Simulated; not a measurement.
Ge IV, 29 electrons, occupied as [Ar] 3d10 4s1. Calculated with a radial shooting solver on a logarithmic mesh with Libxc functionals: Dirac Kohn-Sham, LDA (Slater exchange, VWN5 correlation), spin-unpolarised, spherical densities, finite nucleus; Fermi nuclear charge, rms radius 4.0742 fm.

Normalised radial functions P(r) = r R(r) (large component), r in bohr:

r,3s1/2,4p3/2
0.003989,0.1634,0.0017
0.005951,0.2256,0.0037
0.008878,0.3006,0.0079
0.01324,0.3787,0.0163
0.01976,0.4345,0.0324
0.02948,0.4190,0.0614
0.04397,0.2636,0.1077
0.0656,-0.0778,0.1674
0.09787,-0.5251,0.2135
0.146,-0.7626,0.1854
0.2178,-0.3699,0.0213
0.3249,0.6203,-0.2340
0.4847,1.3712,-0.3563
0.7231,1.1806,-0.1301
1.079,0.5098,0.3559
1.609,0.1010,0.7323
2.401,0.0070,0.6689
3.582,0.0001,0.2936
5.343,0.0000,0.0497

3s1/2: eigenvalue -201.85 eV, 2 radial nodes at r = 0.0608, 0.257 bohr, <r> = 0.625 bohr, 90 % of the charge inside 0.936 bohr. 4p3/2 (empty): eigenvalue -30.286 eV, 2 radial nodes at r = 0.226, 0.814 bohr, <r> = 2.14 bohr, 90 % of the charge inside 3.15 bohr.

The run behind this needed 0.15 s (wall time) on one thread (processor not recorded).
